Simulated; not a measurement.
Species: Fm III. Configuration: [Rn] 5f12.

Calculated with a radial shooting solver on a logarithmic mesh with Libxc functionals: scalar-relativistic Kohn-Sham, PBEsol, spin-polarised, spherical densities, finite nucleus; open shells are filled with parallel spins first (spin-orbit coupling, left out, can overturn this in heavy ions); Fermi nuclear charge, rms radius 5.89 fm (estimated from 0.836 A^(1/3) + 0.57 fm).

Energy parts (Ry):
| part | energy |
|---|---|
| total | -69368.0669 |
| kinetic | 84741.2825 |
| electron-nucleus | -178447.3200 |
| Hartree | 25422.3162 |
| exchange-correlation | -1084.3456 |

Orbitals (lengths in bohr, moments of r in powers of bohr; r(max) is where P^2 peaks):
orbital,occ.,eigenvalue (Ry),r(max),<r^4>
1s up,1,-10475.73,0.006922,1.240e-07
1s down,1,-10475.73,0.006922,1.240e-07
2s up,1,-2025.212,0.04226,0.00001625
2s down,1,-2025.211,0.04226,0.00001625
2p up,3,-1628.558,0.03708,0.00001625
2p down,3,-1628.557,0.03708,0.00001625
3s up,1,-525.3385,0.1204,0.0005714
3s down,1,-525.3180,0.1204,0.0005713
3p up,3,-417.2914,0.1253,0.0007312
3p down,3,-417.2695,0.1253,0.0007312
3d up,5,-335.2310,0.1029,0.0005720
3d down,5,-335.2135,0.1029,0.0005720
4s up,1,-140.7706,0.2670,0.01107
4s down,1,-140.7568,0.2670,0.01107
4p up,3,-105.5942,0.2895,0.01612
4p down,3,-105.5822,0.2895,0.01611
4d up,5,-74.33997,0.2920,0.01979
4d down,5,-74.32662,0.2920,0.01978
4f up,7,-42.72403,0.2495,0.02009
4f down,7,-42.70378,0.2496,0.02007
5s up,1,-33.13362,0.5430,0.1800
5s down,1,-33.07224,0.5428,0.1796
5p up,3,-21.84505,0.6084,0.3070
5p down,3,-21.76818,0.6081,0.3062
5d up,5,-11.15085,0.6783,0.5934
5d down,5,-11.06306,0.6778,0.5930
5f up,7,-1.48839,0.8254,5.034
5f down,5,-1.40594,0.8253,5.434
6s up,1,-5.52506,1.140,4.425
6s down,1,-5.44991,1.141,4.486
6p up,3,-2.94382,1.394,12.32
6p down,3,-2.89159,1.398,12.64

The highest occupied level is 5f down at -19.129 eV. The electron density at the nucleus is 1.366e+07 e/bohr^3 (large components only). The density falls to 0.001 e/bohr^3 at r = 3.49 bohr. Summed over all electrons, <r^2> = 52.54 bohr^2, which gives a Langevin (diamagnetic) susceptibility term of -41.6 x 10^-6 cm^3/mol. For comparison, the ionisation energy in NIST's Atomic Spectra Database is 23.2 eV (semi-empirical). In exact Kohn-Sham theory the highest level is minus the ionisation energy, but local and semilocal functionals leave it too shallow, through self-interaction and a potential that decays too fast; potentials with the right tail come closer. The spin density at the nucleus is -6.63 e/bohr^3 (1s 0.01, 2s -1.66, 3s -9.65, 4s 8.30, 5s -31.15, 6s 27.52).

The calculation behind this took 0.46 s of wall time on one thread (processor not recorded).
